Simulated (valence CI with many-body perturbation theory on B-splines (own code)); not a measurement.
Values are calculated unless marked as measured or tabulated.
**Ladder of approximations for Db XXXII**

Level of theory: valence CI with perturbative core correlation (CI+MBPT): six valence electrons over a frozen Dirac-Fock core [Xe] 4f14, radial functions for each j: 7 s, 7 p, 8 d, 6 f, 4 g, 1 h, with the one-electron correlation potential Σ1, the two-electron term Σ2, the three-electron term Σ3, Breit, model QED; selected CI, second order for the rest, scaled by the run's own slope (own B-spline code, finite nucleus).

No measured spectrum was set against this ion. As an estimate, large intervals hold to a few tenths of a per cent, small ones and those within an open d or f shell to about a per cent. Not all symmetries were solved, so the list stops early. Among the levels kept, up to 480 cm⁻¹ of a level comes from second order outside the variational space, and about a tenth of that is noise between levels of different J, which matters for small intervals. Only levels of the ground parity were solved; by the run's estimate the other parity begins above the list, which can be wrong where configurations are misplaced.

Each rung adds one term. CI alone is the Dirac-Coulomb CI over the frozen core; QED comes last and gives the full result, which names the levels. Energies are above (5d3/2^4 5d5/2^2) J=4 on the same rung, in cm⁻¹.

Levels are named by their leading jj configuration (3d3/2^4 stands for four electrons in 3d with j = 3/2), which in mixed levels can hold well under half, so a name can repeat and another be missing.

```
                Level  CI alone     Σ1     Σ2     Σ3  Breit   QED    Full
(5d3/2^4 5d5/2^2) J=2     16562   +7.0   +509   -780   +140  +1.3   16440
(5d3/2^4 5d5/2^2) J=0     57530    +64  +2145  -1716   +392   +13   58427
(5d3/2^3 5d5/2^3) J=3    184274  +1844  +2427    +34  -2609  +457  186428
(5d3/2^3 5d5/2^3) J=4    188582  +1818  +1697   -1.8  -2736  +451  189810
(5d3/2^3 5d5/2^3) J=1    194606  +1842  +3258   -597  -2425  +458  197143
(5d3/2^3 5d5/2^3) J=5    210367  +1844   +170   -537  -2880  +450  209414
```

The middle columns are the shifts that each term adds.

Q: How does the ionisation energy move along the ladder, and which term matters most?

A: CI alone 982.10, + Σ1 984.30, + Σ2 987.10, + Σ3 987.10, + Breit 986.70, + QED 986.74 eV. The largest step is Σ2, 2.81 eV. NIST lists 985 ± 4 eV (theoretical).

Cost: the calculation behind this needed 38 min (wall time) on one thread of Intel Xeon at 2.3 GHz. The host was shared with other jobs, which can slow a run.
